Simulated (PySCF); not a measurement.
C4H7O (SMILES [CH]1CCOC1), doublet, geometry from GFN2-xTB.

The PySCF input:
```python
from pyscf import gto, scf, dft

mol = gto.M(
    atom='''
C     0.39615140   -1.17435019   -0.08488802
C     1.24097810   -0.03210821    0.32662047
C     0.19419249    1.08466725    0.46820673
O    -0.88767801    0.72850739   -0.37076340
C    -0.95889722   -0.68402581   -0.41439081
H     0.71474834   -2.19101429   -0.17726762
H     1.78917659   -0.20931134    1.25589251
H     1.98423700    0.21871540   -0.44345930
H     0.54855254    2.06541774    0.14884975
H    -0.14825554    1.15023996    1.51220609
H    -1.30758986   -0.97637199   -1.41435287
H    -1.71399345   -1.05083300    0.31094843
''',
    basis='pcseg-1',
    spin=1,
    verbose=4,
)

mf = dft.UKS(mol)
mf.xc = 'pbe0'
mf = mf.density_fit(auxbasis='def2-universal-jkfit')
mf.kernel()
```

Question: What does this run give for the <S^2>, total energy, dipole moment, Mulliken (on the basis functions themselves) charges in atom order, number of basis functions, nuclear repulsion energy?

Answer: 
The <S^2> comes out as 0.755. The total energy comes out as -231.4676 Eh, the dipole moment is 1.67 D and the Mulliken (on the basis functions themselves) charges in atom order is C1 -0.31, C2 -0.21, C3 0.09, O4 -0.56, C5 0.17, H6 0.10, H7 0.13, H8 0.14, H9 0.12, H10 0.10, H11 0.13, H12 0.11. The number of basis functions is 105 and the nuclear repulsion energy is 182.3724 Eh.

These values belong to the state on which the SCF converged, which isn't shown to be the lowest.

Question: Roughly what does it cost on one core?

Answer: very roughly 23 core-seconds.
